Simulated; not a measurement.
Saddle point of C$_{4}$H$_{12}$Si, singlet (C₄H₁₂Si (C[Si](C)(C)C) → C₃H₈Si (C=[Si](C)C) + CH₄; bonds formed: C2–H4; bonds broken: Si1–C2, C3–H4), PBE0-D4/def2-TZVP structure:

```
17
angstrom
Si -0.3199 -0.1998 -0.3115
C 1.5228 0.5808 0.6927
C 0.4368 -0.7209 -1.7954
H 1.3173 0.0185 -0.5258
C -1.2942 1.3837 -0.2742
C -0.7727 -1.4325 1.0050
H 2.0385 1.4715 0.3280
H 0.8603 0.8949 1.5052
H 2.2378 -0.1371 1.0976
H 0.7281 -1.7551 -1.9460
H 0.3898 -0.1154 -2.6942
H -1.4427 1.7733 0.7346
H -0.7991 2.1481 -0.8772
H -2.2756 1.1976 -0.7205
H -0.8968 -0.9822 1.9917
H -0.0147 -2.2162 1.0681
H -1.7159 -1.9094 0.7218
```

Energies are electronic, without zero-point energy. Barriers and step energies count from the start structure reached by relaxing down the imaginary mode; all methods use the PBE0-D4 structures, on which another method's saddle can fall below an end. Program: an electronic-structure code. Basis: def2-TZVPP, with def2-QZVPP for the basis limit. Cores are frozen in the correlated methods. B3LYP uses VWN-RPA correlation. Extrapolation: Hartree–Fock as exp(−7.88 √X), correlation as X^−2.97.

```tsv
method	barrier (eV)	step energy (eV)
SPW92	3.499	2.291
PBE-D4	?	2.077
BLYP-D4	3.774	1.917
r2SCAN-D4	?	2.206
B97M-V	3.918	2.141
PBE0-D4	3.909	2.258
B3LYP-D4	3.972	2.080
r2SCAN0-D4	4.006	2.320
BHLYP-D4	4.264	2.263
CAM-B3LYP-D4	4.096	2.211
wB97X-V	4.129	2.324
wB97M-V	?	2.238
B2PLYP	4.039	2.107
PBE-QIDH	4.082	2.352
RPA on PBE	4.067	2.103
HF	4.722	2.242
MP2	4.031	2.245
CCSD	4.222	2.222
CCSD(T)	4.095	2.176
```

**Question.** Fill in the withheld barriers. (Judge from chemistry; the value comes from the calculation.)

**Answer.** The calculation gives: r2SCAN-D4 3.835; wB97M-V 4.034; PBE-D4 3.658 eV. Each is the energy of the saddle less that of the start structure, by the same method.

For comparison, the barrier by CCSD(T) at an estimated basis limit (MP2 extrapolated from triple and quadruple zeta, plus CCSD(T) − MP2 in triple zeta) is 4.050 eV.

T1 diagnostic: at most 0.012.

For scale, one of the runs: CCSD(T)/def2-TZVPP, 334 basis functions, launched by `dft run in.yaml --threads 8 --pin off --events-out ev --progress --plain --max-ram 19148MiB`. Hardware: 8 CPU threads of an Intel Xeon 6975P-C, shared host. Wall time 66 s; peak host memory 17 GiB.
